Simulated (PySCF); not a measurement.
Species: CH7B2PS.
Numbering: `[BH2:1][S:2][B:3]([CH3:4])[PH2:5]` (hydrogens: H6, H7 on B1; H8, H9, H10 on C4; H11, H12 on P5)

Cartesian coordinates in Å at the PBE0-D3(BJ)/def2-SVP level; atoms count from 1:
```
atom  x, y, z in Å
B1     2.4357   -0.1840    0.5430
S2     1.1449   -1.1804   -0.1883
B3    -0.4451   -0.2811    0.0221
C4    -1.7360   -1.1435   -0.1926
P5    -0.5562    1.5083    0.6760
H6     3.5481   -0.6439    0.5008
H7     2.2050    0.8742    1.0695
H8    -2.6214   -0.5622   -0.4877
H9    -1.5849   -1.9690   -0.9051
H10   -1.9730   -1.6171    0.7795
H11    0.4326    2.1478   -0.1176
H12   -1.6863    1.9205   -0.0851
```

Jobs on this species (12 atoms, 54 electrons) with PySCF (density fitting). Hardware of each: one thread of an Arm Neoverse V1, no GPU (shared host). Other jobs ran on the host; a repeat could differ by tens of per cent or more. Peak memory is the resident size of the whole Python process, interpreter and libraries included.

```
                                                                 level and settings                                                          work  basis functions  SCF cycles  wall time  peak memory
    delta-SCF UKS PBE0, pcX-2 on the ionised atom, pcseg-1 elsewhere, spin-free X2C                                 ΔSCF core ionisation, 7 holes              155           ?          ?            ?
     delta-SCF UKS PBE, pcX-2 on the ionised atom, pcseg-1 elsewhere, spin-free X2C                                 ΔSCF core ionisation, 7 holes              155         113       29 s     0.53 GiB
    delta-SCF UKS SCAN, pcX-1 on the ionised atom, pcseg-1 elsewhere, spin-free X2C                                 ΔSCF core ionisation, 7 holes              135         109       37 s     0.51 GiB
delta-SCF UKS SCAN, def2-TZVP on the ionised atom, pcseg-1 elsewhere, spin-free X2C                                 ΔSCF core ionisation, 7 holes              132         106       41 s     0.51 GiB
                                                 PBE0-D3(BJ)/def2-SVP, grid level 1  geometry optimisation from a GFN2-xTB start shaken at random              113          39       31 s     0.47 GiB
   delta-SCF UKS B3LYP, pcX-2 on the ionised atom, pcseg-1 elsewhere, spin-free X2C                                 ΔSCF core ionisation, 7 holes              155          97       53 s     0.65 GiB
 delta-SCF UKS SCAN, pcX-2 on the ionised atom, pcseg-1 elsewhere, non-relativistic                                 ΔSCF core ionisation, 7 holes              155         110       43 s     0.51 GiB
    delta-SCF UKS SCAN, pcX-2 on the ionised atom, pcseg-1 elsewhere, spin-free X2C                                 ΔSCF core ionisation, 7 holes              155         110       43 s     0.55 GiB
```

Question: Fill in the missing figures.

Answer: 
- delta-SCF UKS PBE0, pcX-2 on the ionised atom, pcseg-1 elsewhere, spin-free X2C; ΔSCF core ionisation, 7 holes: 52 s, 0.64 GiB, 96 SCF cycles

Question: What do all jobs in the table cost together?

Answer: About 5.5 min; the longest takes about 16 % of that, and about 1.8 times as long as the shortest.
